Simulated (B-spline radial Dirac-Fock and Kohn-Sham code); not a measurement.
Calculated with an atomic code on a B-spline grid, using multi-electron Dirac-Fock with separately optimised hole states, Breit and Lamb-shift corrections added in first order. Free neutral atoms.

Q: Order these X-ray lines by photon energy, lowest first.
A. Pt Lβ1
B. Au Lγ2
C. Lu Lβ7
D. Ra Lγ2
E. Cu Kβ1
F. Bi Lβ7

A: E (8902.9 eV), C (9182.2 eV), A (11070.2 eV), F (13250.6 eV), B (13712.6 eV), D (18174.4 eV).

Q: Order these X-ray lines by photon energy, lowest first.
A. Dy Lβ15
B. Cs Lγ4
C. Nd Lβ7
D. Sm Lβ3
E. Bk Mβ
F. Gd Lγ3

A: E (3842.5 eV), B (5710.8 eV), C (6165.0 eV), D (6320.0 eV), A (7622.1 eV), F (8101.4 eV).
